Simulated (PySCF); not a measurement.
Polarisability and C₆ of Fm⁹⁴⁺ (fermium, charge +94)

[He] 2s2 2p2, high-spin 3P determinant. Computed with PySCF 2.14 in an uncontracted even-tempered set (18 s from 89 bohr⁻², ratio 2.2; 13 p from 120 bohr⁻², ratio 2.2; 5 d from 420 bohr⁻², ratio 2.4; 5 f from 630 bohr⁻², ratio 2.4; 4 g from 950 bohr⁻², ratio 2.4), with scalar relativity by spin-free X2C-1e. Coupled (time-dependent) response in atomic units; α is the mean over directions.

```
method  mean α (bohr³)                     α xx, yy, zz  C₆ (like pair)      S(−4)
   UHF       1.283e-05  1.696e-05, 1.076e-05, 1.076e-05       3.538e-08  2.774e-10
  PBE0       1.280e-05  1.694e-05, 1.073e-05, 1.073e-05       3.529e-08  2.762e-10
```

S(−4) is the Cauchy moment in α(ω) = α(0) + S(−4) ω² + …

Spin-orbit coupling is absent.

α(iu) at UHF:

```
u (hartree)  α(iu) (bohr³)
          0      1.283e-05
       30.0      1.258e-05
       60.0      1.192e-05
        120      9.982e-06
        180      8.108e-06
        240      6.673e-06
        300      5.637e-06
        450      4.075e-06
        600      3.196e-06
        900      2.162e-06
       1500      1.153e-06
```

For an ion, C₆ is the dispersion term alone; charge-induced terms of lower order in 1/R come first.

The components differ because the open shell of this determinant is not spherical; for a pure term their mean is the scalar polarisability.

Spin-orbit coupling is strong in this species (close to jj coupling), so the high-spin LS determinant is a model state, not a physical level.
